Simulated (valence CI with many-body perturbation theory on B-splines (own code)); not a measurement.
**Db LXVII: key properties**

Method: configuration interaction combined with many-body perturbation theory (CI+MBPT): three valence electrons over a frozen Dirac-Fock core [Kr], a basis of 7 s, 7 p, 8 d, 6 f, 4 g, 1 h functions for each j, with the one-electron correlation potential Σ1, the two-electron term Σ2, the three-electron term Σ3, Breit, model QED; selected CI, second order for the rest, scaled by the run's own slope (own B-spline code, finite nucleus).

The last digits are not significant, and no measured levels were compared; by estimate large intervals hold to a few tenths of a per cent, small ones and those within an open d or f shell to about a per cent. The list stops below the first excitations out of the core. Only levels of the ground parity were solved; by the run's estimate the other parity begins above the list, which can be wrong where configurations are misplaced.

Levels are named by their leading jj configuration (3d3/2^4 stands for four electrons in 3d with j = 3/2), which in mixed levels can hold well under half, so a name can repeat and another be missing.

Rates and lifetimes use the calculated energies. Strong lines usually hold to 10 to 20 %, long lifetimes can be off by a factor of two.

Q: What is the ground level?

A: (4d3/2^3) J=3/2, composition 43 % 4d³ ²D + 38 % 4d³ ⁴F + 13 % 4d³ ²P, g = 0.761.

Q: How well does LS coupling describe the low levels?

A: Among the lowest 8 levels the leading LS term, summed over configurations, holds 55 % on average. For single configurations the figures are 55 % in LS and 100 % in jj coupling. Terms mix most in the J = 3/2 level at 916080 cm⁻¹, where the leading one holds 38 %.

Q: What is the ionisation energy?

A: 4711 eV; NIST lists 4710 ± 40 eV (theoretical).

Timing: the calculation behind this needed 37 s (wall time) on one thread of Arm Neoverse V1. The host was shared, so the time is rough.
